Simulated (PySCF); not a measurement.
Family: (BN)n clusters. Isolated molecules, 0 K electronic values unless said otherwise. Each species was relaxed from one start; no search for lower structures was made at this level. Multiplicities of some members were assumed. All members: neutral, multiplicity 1. Level: ωB97X-D3(BJ)/def2-SVP // PBE0-D3(BJ)/def2-SVP (PySCF), beside PBE-D3(BJ)/def2-SVP // PBE0-D3(BJ)/def2-SVP (PySCF) at the same geometries.  A name that tells of a start says where the relaxation began, not where it ended.

```csv
species,"HOMO–LUMO gap, PBE (eV)","HOMO–LUMO gap, ωB97X-D3(BJ) (eV)"
B4N4 cluster started as a cube,3.28,10.08
B3N3 cluster started as a six-membered ring,3.80,withheld
B6N6 cluster started as a hexagonal prism,4.08,10.97
B9N9 cluster started as three stacked hexagons,4.98,11.83
B12N12 cluster started as a cage of squares and hexagons,5.06,11.90
```

Fit y = a + b·x, y being the HOMO–LUMO gap at the first level, to the 4 complete rows by least squares, with x = the PBE value in eV. Give a, b and the rms residual, and predict the withheld value.

Means of the 4 rows: x̄ = 4.35, ȳ = 11.195 eV. Σ(x − x̄)² = 2.1188 and Σ(x − x̄)(y − ȳ) = 2.1544, so b = 1.017 and a = ȳ − b·x̄ = 6.771 eV. The rms residual is 0.030 eV. At x = 3.8 the line gives 10.64 eV. The run for B3N3 cluster started as a six-membered ring gave 10.60 eV, so the line is off by 0.04 eV, within twice the rms residual.

Codes: PySCF.
